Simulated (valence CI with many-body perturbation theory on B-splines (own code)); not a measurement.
## Hyperfine factors and g values of Bh⁶⁸⁺

Computed by relativistic CI+MBPT: three valence electrons over a frozen Dirac-Fock core [Kr], a basis of 7 s, 7 p, 8 d, 6 f, 4 g, 1 h functions for each j, with the one-electron correlation potential Σ1 (screened to all orders), the two-electron term Σ2, the three-electron term Σ3, Breit, model QED; selected single and double excitations, second order for the rest, scaled by the run's own slope (own B-spline code, finite nucleus).

No measured spectrum was set against this ion. As an estimate, large intervals hold to a few tenths of a per cent, small ones and those within an open d or f shell to about a per cent. Excitations out of the core, of the other parity, are not computed and may begin above about 233 eV (a cautious bound); beyond it only levels of the ground parity were kept, without lifetimes.

A/g_I is the dipole constant over the nuclear g factor μ/I (μ in nuclear magnetons, uniformly magnetised nucleus), B/Q the quadrupole constant per barn. Both hold the static response of the core; the bare values leave it out. Large factors of s and p1/2 electrons are usually good to 5 to 10 %; those of open d and f shells near neutrality can be off by tens of per cent, and small factors of p3/2, d and f electrons come from cancelling terms and can be off by a factor of two or in sign, in half-filled shells by more. B is blank for J = 1/2, where it vanishes, and for nearly pure S terms. Energies count from the lowest level.

Levels are named by their leading jj configuration (3d3/2^4 stands for four electrons in 3d with j = 3/2), which in mixed levels can hold well under half, so a name can repeat and another be missing. Letters in brackets count levels of one name in rising energy.

```tsv
Level	E (× 10³ cm⁻¹)	g	A/g_I (MHz)	A/g_I bare	B/Q (MHz/b)	B/Q bare
(4d3/2^3) J=3/2	0.00	0.763	130000	128000	-103000	-100000
(4d3/2^2 4d5/2) J=5/2 [a]	980.73	1.060	70200	71100	-57300	-56000
(4d3/2^2 4d5/2) J=3/2	1008.7	1.145	55000	56700	-10800	-10400
(4d3/2^2 4d5/2) J=9/2	1034.8	1.017	81400	82000	101000	96400
(4d3/2^2 4d5/2) J=7/2	1038.9	1.025	78900	79500	43600	41700
(4d3/2^2 4d5/2) J=1/2	1039.0	1.758	-70700	-63300		
(4d3/2^2 4d5/2) J=5/2 [b]	1169.3	1.190	46300	48500	167000	161000
(4d3/2 4d5/2^2) J=7/2 [a]	2006.7	1.141	52600	54200	-24700	-24200
(4d3/2 4d5/2^2) J=9/2	2036.4	1.124	58400	59900	17600	16200
(4d3/2 4d5/2^2) J=3/2 [a]	2058.6	1.085	68200	69400	-88300	-85200
(4d3/2 4d5/2^2) J=5/2 [a]	2075.2	1.340	9570	12900	93900	90500
(4d3/2 4d5/2^2) J=1/2	2075.4	1.557	-39300	-34200		
(4d3/2 4d5/2^2) J=11/2	2085.5	1.079	67200	68300	189000	182000
(4d3/2 4d5/2^2) J=7/2 [b]	2129.4	1.069	70700	71700	41100	40200
(4d3/2 4d5/2^2) J=5/2 [b]	2133.7	1.062	73600	74600	-32900	-31700
(4d3/2 4d5/2^2) J=3/2 [b]	2241.2	0.839	120000	119000	130000	125000
(4d5/2^3) J=9/2	3063.6	1.178	44600	46500	4530	4400
(4d5/2^3) J=3/2	3131.8	1.175	44900	46700	1410	1330
(4d5/2^3) J=5/2	3183.3	1.178	44700	46600	4130	3990
```

Cost: the run behind this needed 28 s of wall time on one thread of Intel Xeon at 2.3 GHz. The host was shared with other jobs.
